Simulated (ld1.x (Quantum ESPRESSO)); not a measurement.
Pseudopotential generation for gallium: PAW, LDA (PZ), scalar-relativistic.

```
Element                 : Ga
Generator               : ld1.x (Quantum ESPRESSO) 7.5
Type                    : PAW
Functional              : LDA (PZ)
Relativity              : scalar-relativistic
Frozen core             : [Ne] 3s2
Valence charge          : 19
Reference configuration : 3p6 3d10 4s2 4p1
Partial waves           : 4s (bound): rcut 1.55, rcutus 1.70 bohr; 4s channel at -0.15 Ry: rcut 1.55, rcutus 1.70 bohr; 3p (bound): rcut 0.95, rcutus 1.15 bohr; 4p (bound): rcut 0.95, rcutus 1.15 bohr; 3d (bound): rcut 1.20, rcutus 1.35 bohr; 3d channel at -1.1 Ry: rcut 1.20, rcutus 1.35 bohr
Local potential         : all-electron potential smoothed inside 1.30 bohr (lloc = -1)
Core correction         : a·sin(br)/r model core, default radius (ld1.x builds one for every PAW set, though the input has nlcc=.false.)
Augmentation charge     : BESSEL, radius 0.70 bohr
```

All-electron outer shells of the reference configuration (LDA (PZ), scalar-relativistic, ld1.x):

```json
{"shell": "2p", "level (eV)": "-1098.21", "outermost node (bohr)": "–", "outermost maximum (bohr)": "0.15"}
{"shell": "3s", "level (eV)": "-147.43", "outermost node (bohr)": "0.27", "outermost maximum (bohr)": "0.56"}
{"shell": "3p", "level (eV)": "-98.65", "outermost node (bohr)": "0.24", "outermost maximum (bohr)": "0.56"}
{"shell": "3d", "level (eV)": "-19.40", "outermost node (bohr)": "–", "outermost maximum (bohr)": "0.53"}
{"shell": "4s", "level (eV)": "-9.17", "outermost node (bohr)": "0.81", "outermost maximum (bohr)": "1.87"}
{"shell": "4p", "level (eV)": "-2.74", "outermost node (bohr)": "0.87", "outermost maximum (bohr)": "2.53"}
```

Results:

```json
{"Cutoffs needed": "100 Ry and 160 Ry (the cutoffs (Ry, on a coarse ladder) from which the occupation-weighted sum of valence levels, in a spherical-Bessel basis at the reference potential, stays within 10 and 1 mRy of its value at 400 Ry)", "Ghost test": "no extra level below or beside the all-electron valence levels (s, p, d, f tested) (spherical-Bessel basis up to 400 Ry, 20 bohr box)", "Configuration tests": "test run stopped at test 2 of 9 (negative rho)", "Lowest eigenvalue of the overlap operator": "0.12 (p channel)"}
```

Generation and tests took about 1.1 s on one core of a shared server CPU.
